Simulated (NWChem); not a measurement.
System: CH₄GeN₂O; SMILES [Ge@H]1([NH2])[O]C=[N]1

Input file for NWChem:

```
start job
memory heap 200 mb stack 900 mb global 1100 mb
geometry units angstroms noautoz
  N     -0.193784     1.768383    -0.806665
  Ge     0.143181     0.364600     0.243509
  N      0.982593    -1.124664    -0.514654
  C     -0.122153    -1.749454    -0.287026
  O     -1.136116    -1.072301     0.255612
  H     -0.594350     2.618582    -0.428920
  H     -0.417783     1.627856    -1.784975
  H      0.417963     0.847621     1.669178
  H     -0.296555    -2.816023    -0.507504
end
basis spherical
  * library 6-31g*
end
dft
  xc xpbe96 cpbe96
  iterations 150
  mulliken
end
task dft energy
```

Excerpt of the output:

```
             Northwest Computational Chemistry Package (NWChem) 7.3.0
             --------------------------------------------------------

 C1  symmetry detected

                             Geometry "geometry" -> ""
                             -------------------------

 Output coordinates in angstroms (scale by  1.889725989 to convert to a.u.)

  No.       Tag          Charge          X              Y              Z
 ---- ---------------- ---------- -------------- -------------- --------------
    1 N                    7.0000    -0.02301553     1.79935833    -0.74447490
    2 Ge                  32.0000     0.03369579     0.36863851     0.32175311
    3 N                    7.0000     1.15444530    -1.04867561    -0.16040053
    4 C                    6.0000     0.07191831    -1.73072056    -0.32037179
    5 O                    8.0000    -1.09896332    -1.12258372    -0.11957601
    6 H                    1.0000    -0.57073717     2.61428658    -0.49572663
    7 H                    1.0000     0.08947628     1.69060770    -1.74574047
    8 H                    1.0000    -0.19446911     0.80255053     1.77123842
    9 H                    1.0000     0.03765287    -2.79366311    -0.61290392

 Effective nuclear repulsion energy (a.u.)     376.4418009272

  pbe96 is a nonlocal functional; adding pw91lda local functional.

                                 NWChem DFT Module
                                 -----------------

 Summary of "ao basis" -> "ao basis" (spherical)
 ------------------------------------------------------------------------------
       Tag                 Description            Shells   Functions and Types
 ---------------- ------------------------------  ------  ---------------------
 N                           6-31g*                  6       14   3s2p1d
 Ge                          6-31g*                 12       32   5s4p3d
 C                           6-31g*                  6       14   3s2p1d
 O                           6-31g*                  6       14   3s2p1d
 H                           6-31g*                  2        2   2s

            General Information
            -------------------
          SCF calculation type: DFT
          Wavefunction type:  closed shell.
          No. of atoms     :     9
          No. of electrons :    64
           Alpha electrons :    32
            Beta electrons :    32
          Charge           :     0
          Spin multiplicity:     1
          Use of symmetry is: off; symmetry adaption is: off
          Maximum number of iterations: 150
          AO basis - number of functions:    96
                     number of shells:    44
          Convergence on energy requested:  1.00D-06
          Convergence on density requested:  1.00D-05
          Convergence on gradient requested:  5.00D-04

              XC Information
              --------------
          PerdewBurkeErnzerhof Exchange Functional  1.000
            Perdew 1991 LDA Correlation Functional  1.000 local
           PerdewBurkeErnz. Correlation Functional  1.000 non-local

             Grid Information
             ----------------
          Grid used for XC integration:  medium
          Radial quadrature: Mura-Knowles
          Angular quadrature: Lebedev.
          Tag              B.-S. Rad. Rad. Pts. Rad. Cut. Ang. Pts.
          ---              ---------- --------- --------- ---------
          N                   0.65       49          11.0       434
          Ge                  1.25      112           9.0       590
          C                   0.70       49          11.0       434
          O                   0.60       49          10.0       434
          H                   0.35       45          12.0       434
          Grid pruning is: on
          Number of quadrature shells:   488
          Spatial weights used:  Erf1

      Superposition of Atomic Density Guess
      -------------------------------------

 Sum of atomic energies:       -2298.01644950

      Non-variational initial energy
      ------------------------------

 Total energy =   -2300.305995
 1-e energy   =   -3947.132387
 2-e energy   =    1270.384592
 HOMO         =      -0.345139
 LUMO         =       0.031825

     ---------------------------------------------
      Total Density - Mulliken Population Analysis
     ---------------------------------------------

    Atom       Charge   Shell Charges
 -----------   ------   -------------------------------------------------------
    1 N    7     8.15   2.00  0.82  2.64  0.80  1.88  0.01
    2 Ge  32    30.86   2.00  2.00  6.00  2.00  5.99  1.05  1.32  0.12  0.17  6.89  2.97  0.35
    3 N    7     7.95   2.00  0.87  2.53  0.93  1.59  0.03
    4 C    6     5.30   2.00  0.70  1.55  0.44  0.53  0.09
    5 O    8     8.85   2.00  0.94  3.05  0.95  1.90  0.02
    6 H    1     0.55   0.41  0.15
    7 H    1     0.56   0.41  0.15
    8 H    1     0.96   0.43  0.53
    9 H    1     0.81   0.47  0.34

   convergence    iter        energy       DeltaE   RMS-Dens  Diis-err
 ---------------- ----- ----------------- --------- --------- ---------
 d= 0,ls=0.0,diis     1  -2301.2286500269 -2.68D+03  2.30D-02  1.25D+00
 d= 0,ls=0.0,diis     2  -2300.9369058946  2.92D-01  1.43D-02  3.91D+00
 d= 0,ls=0.0,diis     3  -2301.3617656621 -4.25D-01  5.14D-03  1.51D-01
 d= 0,ls=0.0,diis     4  -2301.3508608032  1.09D-02  3.35D-03  2.59D-01
 d= 0,ls=0.0,diis     5  -2301.3780944181 -2.72D-02  6.04D-04  5.42D-03
  Resetting Diis
 d= 0,ls=0.0,diis     6  -2301.3785804645 -4.86D-04  1.53D-04  1.51D-04
 d= 0,ls=0.0,diis     7  -2301.3785953585 -1.49D-05  1.53D-04  4.49D-05
 d= 0,ls=0.0,diis     8  -2301.3785838773  1.15D-05  9.86D-05  1.41D-04
 d= 0,ls=0.0,diis     9  -2301.3786007671 -1.69D-05  7.89D-06  1.10D-06
 d= 0,ls=0.0,diis    10  -2301.3786008774 -1.10D-07  2.04D-06  8.52D-08

         Total DFT energy =    -2301.378600877442
      One electron energy =    -3949.263752245178
           Coulomb energy =     1379.261978545210
    Exchange-Corr. energy =     -107.818628104722
 Nuclear repulsion energy =      376.441800927247

 Numeric. integr. density =       63.999995999946

                       DFT Final Molecular Orbital Analysis
                       ------------------------------------

 Vector   30  Occ=2.000000D+00  E=-2.437362D-01
              MO Center=  3.8D-02,  1.4D+00, -6.0D-01, r^2= 2.1D+00
   Bfn.  Coefficient  Atom+Function         Bfn.  Coefficient  Atom+Function
  ----- ------------  ---------------      ----- ------------  ---------------
     3      0.479410  1 N  px                 7      0.396992  1 N  px
     4      0.231719  1 N  py                 8      0.189219  1 N  py
    25      0.150382  2 Ge px                52     -0.148599  3 N  s
    78      0.144544  5 O  py                82      0.103370  5 O  py
     5      0.096176  1 N  pz                49     -0.090557  3 N  px

 Vector   31  Occ=2.000000D+00  E=-2.140350D-01
              MO Center=  1.3D-01, -1.1D+00, -1.9D-01, r^2= 2.0D+00
   Bfn.  Coefficient  Atom+Function         Bfn.  Coefficient  Atom+Function
  ----- ------------  ---------------      ----- ------------  ---------------
    79     -0.422312  5 O  pz                51      0.411192  3 N  pz
    83     -0.330314  5 O  pz                55      0.307550  3 N  pz
    65      0.142117  4 C  pz                49     -0.117246  3 N  px
    77     -0.102998  5 O  px                78      0.092323  5 O  py
    25      0.083829  2 Ge px                69      0.082526  4 C  pz

 Vector   32  Occ=2.000000D+00  E=-2.058776D-01
              MO Center=  5.2D-01, -1.0D+00, -1.3D-01, r^2= 2.4D+00
   Bfn.  Coefficient  Atom+Function         Bfn.  Coefficient  Atom+Function
  ----- ------------  ---------------      ----- ------------  ---------------
    49      0.414765  3 N  px                77      0.315995  5 O  px
    53      0.286466  3 N  px                81      0.250798  5 O  px
    50     -0.208740  3 N  py                78      0.188446  5 O  py
    25     -0.183949  2 Ge px                52      0.179576  3 N  s
    24      0.159752  2 Ge s                 82      0.132970  5 O  py

 Vector   33  Occ=0.000000D+00  E=-2.395339D-02
              MO Center= -4.0D-02, -3.8D-01, -1.3D-01, r^2= 4.2D+00
   Bfn.  Coefficient  Atom+Function         Bfn.  Coefficient  Atom+Function
  ----- ------------  ---------------      ----- ------------  ---------------
     6      0.541602  1 N  s                 69     -0.439951  4 C  pz
    65     -0.409328  4 C  pz                25      0.302428  2 Ge px
    31      0.302048  2 Ge pz                29      0.294827  2 Ge px
    27      0.247592  2 Ge pz                30     -0.238767  2 Ge py
    55      0.225998  3 N  pz                28     -0.219123  2 Ge s

 Vector   34  Occ=0.000000D+00  E=-1.380978D-02
              MO Center=  3.8D-01,  4.2D-01,  2.0D-01, r^2= 4.0D+00
   Bfn.  Coefficient  Atom+Function         Bfn.  Coefficient  Atom+Function
  ----- ------------  ---------------      ----- ------------  ---------------
    25     -0.540436  2 Ge px                 6      0.528957  1 N  s
    29     -0.510958  2 Ge px                52      0.406630  3 N  s
    80     -0.281558  5 O  s                 28     -0.244061  2 Ge s
    30     -0.230095  2 Ge py                90     -0.222981  6 H  s
    24      0.185042  2 Ge s                 26     -0.184878  2 Ge py

[...]
```

Level: PBE/6-31G* (spherical d). Structure relaxed at the PBE0/def2-SVP level.
